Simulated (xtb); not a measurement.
H3ClSi, triplet, at the geometry of the source list (a higher spin typed on purpose: for a closed-shell molecule this is an excited state).

The xtb input:
```
$ xtb mol.xyz --gfn 1 --uhf 2 --gbsa acetonitrile --json

# file mol.xyz
5

Si    -0.12910000    -0.00570000    -0.00460000
Cl     1.87810000     0.08360000     0.06760000
H     -0.50430000    -0.99840000    -1.00530000
H     -0.63000000     1.31380000    -0.37260000
H     -0.61480000    -0.39330000     1.31500000
```

### Question
What does this run give for the partial charges in atom order, dipole moment, total energy?

### Answer

| Item | Result |
|---|---|
| partial charges in atom order | Si1 -0.07, Cl2 -0.02, H3 0.03, H4 0.03, H5 0.03 |
| dipole moment | 0.11 D |
| total energy | -15.064609 Ry |
